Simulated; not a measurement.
```yaml
crystal:
  periodic: [false, false, false]
  atoms:
    - {symbol: Si, position_ang: [-1.560829, -0.896856, -0.934992]}
    - {symbol: C, position_ang: [-1.534227, -0.888148, 0.973826]}
    - {symbol: Si, position_ang: [1.553424, -0.904860, -0.939928]}
    - {symbol: C, position_ang: [-0.002368, -0.004096, -1.564086]}
    - {symbol: C, position_ang: [1.540418, -0.883215, 0.968955]}
    - {symbol: Si, position_ang: [0.002728, 0.004211, 1.638786]}
    - {symbol: Si, position_ang: [0.002639, 1.795287, -0.944592]}
    - {symbol: C, position_ang: [-0.001043, 1.777886, 0.964373]}
    - {symbol: H, position_ang: [-1.583926, -2.312647, -1.455411]}
    - {symbol: H, position_ang: [-2.793344, -0.193276, -1.446755]}
    - {symbol: H, position_ang: [-1.551974, -1.931041, 1.355651]}
    - {symbol: H, position_ang: [-2.449534, -0.392250, 1.361059]}
    - {symbol: H, position_ang: [1.560392, -2.324693, -1.449879]}
    - {symbol: H, position_ang: [2.788065, -0.215920, -1.466137]}
    - {symbol: H, position_ang: [-0.004206, -0.007043, -2.676401]}
    - {symbol: H, position_ang: [1.568350, -1.923337, 1.357593]}
    - {symbol: H, position_ang: [2.454843, -0.378124, 1.346315]}
    - {symbol: H, position_ang: [0.005048, 0.008302, 3.148506]}
    - {symbol: H, position_ang: [-1.213714, 2.518593, -1.467246]}
    - {symbol: H, position_ang: [1.226473, 2.509967, -1.461776]}
    - {symbol: H, position_ang: [-0.894328, 2.317698, 1.344314]}
    - {symbol: H, position_ang: [0.887115, 2.323593, 1.347835]}
basis:
  gaussian: {orbitals: "6-31++G**", point_charges: [{charge: 2.00, position_ang: [6.064, 0.077, -0.107]}]}
total_charge: -1
magnetization: {spin_polarized: false, initial_magnetization: 1}
hamiltonian: {xc: {name: HSE06}, dispersion: d4}
scf: {omitted_lower_state_checks: [starts]}
```

```sh
$ dft run in.yaml --threads 4 --pin off --events-out ev --progress --plain --max-ram 4787MiB
```

It prints (some lines left out):

```
Functional definition: HSE06
2652 factors; their error is unknown
231 factors; integrals over basis functions are off by at most 5.7e-7 eV
mean field evaluation 1: about -35865.1177 eV, gradient 7.9e1 eV
mean field evaluation 2: about -35842.4929 eV, gradient 1.1e2 eV
mean field evaluation 4: about -35879.9798 eV, gradient 5.4e0 eV
mean field evaluation 8: about -35880.0643 eV, gradient 1.8e-1 eV
mean field evaluation 16: about -35880.2185 eV, gradient 4.7e-4 eV
mean field -35880.21854926 eV, -1318.5737111996 hartree, gradient 4.7e-5 eV, S^2 0.750000; 0 other end points of the search recorded, 0 dependent functions left out
reference -35880.21864507 eV, -1318.5737147206 hartree; 48, 47 occupied and 204, 205 virtual orbitals, 2652 factors
Total energy: -35880.99186279 eV, -1318.6021299478 hartree
Checks for a lower state left out: starts
```

Run time 16 s (4 threads of Arm Neoverse V2 on a shared host), peak host memory 1.1 GiB.

The 6-31G sets use Cartesian d functions. HSE06 is defined as in plane-wave codes, on full-range PBE exchange.

With spin_polarized false and unpaired electrons the run is restricted open-shell.
